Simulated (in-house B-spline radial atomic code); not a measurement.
Successive ionisation energies of einsteinium; each step leads to the configuration of the next row (after the last: [Kr] 4d10 4f7). NIST's values go from ground level to ground level; the uncertainty of those that are theory runs from under 0.1 % in few-electron ions to several per cent in heavy many-electron ones. Computed with a radial B-spline atomic code at the basis-set limit: non-relativistic Hartree-Fock, average of the configuration, point nuclei.

This level leaves out relativity, spin-orbit splitting included, which matters for heavy ions.

```tsv
ion	configuration	ionisation energy (eV)	tabulated value (eV)	computed minus tabulated (eV)	highest orbital	largest mean radius (bohr)
Es31+	[Xe] 4f14	1038.4	1060	-21.6	5p	0.62958
Es32+	[Kr] 4d10 4f14 5s2 5p5	1074.6	1100	-25.4	5p	0.62559
Es33+	[Kr] 4d10 4f14 5s2 5p4	1111.0	1140	-29.0	5p	0.62204
Es34+	[Kr] 4d10 4f14 5s2 5p3	1147.8	1180	-32.2	5p	0.61854
Es35+	[Kr] 4d10 4f14 5s2 5p2	1184.8	1310	-125.2	5p	0.6151
Es36+	[Kr] 4d10 4f14 5s2 5p1	1222.2	1360	-137.8	5p	0.61171
Es37+	[Kr] 4d10 4f14 5s2	1319.6	1480	-160.4	5s	0.60088
Es38+	[Kr] 4d10 4f14 5s1	1359.7	1530	-170.3	5s	0.59748
Es39+	[Kr] 4d10 4f14	1861.5	1690	171.5	4f	0.32581
Es40+	[Kr] 4d10 4f13	1935.6	1780	155.6	4f	0.32447
Es41+	[Kr] 4d10 4f12	?	?	?	?	?
Es42+	[Kr] 4d10 4f11	2087.0	1950	137.0	4f	0.3218
Es43+	[Kr] 4d10 4f10	?	?	?	?	?
Es44+	[Kr] 4d10 4f9	?	?	?	?	?
Es45+	[Kr] 4d10 4f8	2321.6	2220	101.6	4f	0.31777
```

Question: Fill in the row of Es41+.

Answer: ionisation energy (eV): 2010.8; tabulated value (eV): 1870; computed minus tabulated (eV): 140.8; highest orbital: 4f; largest mean radius (bohr): 0.32314.

Question: Fill in the row of Es43+.

Answer: ionisation energy (eV): 2164.2; tabulated value (eV): 2040; computed minus tabulated (eV): 124.2; highest orbital: 4f; largest mean radius (bohr): 0.32046.

Question: Fill in the row of Es44+.

Answer: ionisation energy (eV): 2242.4; tabulated value (eV): 2130; computed minus tabulated (eV): 112.4; highest orbital: 4f; largest mean radius (bohr): 0.31911.

Time and hardware: 16 timed runs behind this took 0.05 to 0.18 s of wall time each (median 0.095 s), on one thread (processor not recorded).
